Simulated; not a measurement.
Consider the ligand exchange at the Al–O bond: `[CH3][Al-]1([OH])[O]C=CC=[O+]1` + H₂S → `[CH3][Al]([OH])[SH]` + `O=C/C=C\O`.

Isolated molecules relaxed with PBE0-D4/def2-TZVP; ΔE leaves out vibrations. CBS: MP2 limit from def2 TZ/QZ plus the TZ coupled-cluster correction, frozen cores. This one scheme is used for every species. DFT in def2-TZVPP. One conformer a species, not always the lowest.

(1) Is it downhill or uphill in electronic energy at CCSD(T)/CBS, and by how much? (Estimate.)

(2) What do these levels give: r2SCAN-D4, B97M-V, PBE0-D4, BHLYP-D4, BLYP, BHLYP, LC-ωPBE, RPA@PBE/def2-TZVPP, CCSD/def2-SVP, CCSD(T)/def2-TZVPP, SCS-MP2/def2-QZVPP, CCSD/CBS(def2)? (An estimate is asked.)

Largest T1 diagnostic among the species: 0.018.

Answers

(1) The calculation gave: Uphill: ΔE = +136.2 kJ/mol.

(2) The program gave: r2SCAN-D4 135.3, B97M-V 141.3, PBE0-D4 127.9, BHLYP-D4 155.0, BLYP 119.9, BHLYP 147.4, LC-ωPBE 129.4, RPA@PBE/def2-TZVPP 141.7, CCSD/def2-SVP 150.4, CCSD(T)/def2-TZVPP 137.6, SCS-MP2/def2-QZVPP 137.5, CCSD/CBS(def2) 140.8 kJ/mol.

Leaving LDA and LC-ωPBE aside and taking each functional with its dispersion term where it has one, the values, not all of them listed here, spread over 39.2 kJ/mol, from PBE-D4 to BHLYP-D4. LDA lies +7.8 kJ/mol from PBE without D4. The D4 term adds +9.8 kJ/mol with B3LYP and +5.8 kJ/mol with PBE0; it sums over pairs of atoms, weighted by their polarisabilities, and B3LYP, whose exchange is more repulsive, gets the larger term. From BLYP to BHLYP (50 % exact exchange), in def2-TZVPP and without D4, ΔE moves by +27.6 kJ/mol.

B3LYP here is the variant with VWN-RPA as its local correlation; programs differ in this.

Wall times of runs on species here (3 to 15 atoms): PBE-D4/def2-TZVPP single point (4 runs), 0.2 to 14 s each on 2 threads, plus one NVIDIA H100 GPU for one of the runs; PBE0-D4/def2-TZVP vibrational analysis (4 runs), 2.9 s to 3.4 min each on 2 threads, plus one NVIDIA H100 GPU for one of the runs. The processor was AMD EPYC 7R13 (where recorded). Some hosts and some GPUs were shared, so the times are rough. The program was a development build.
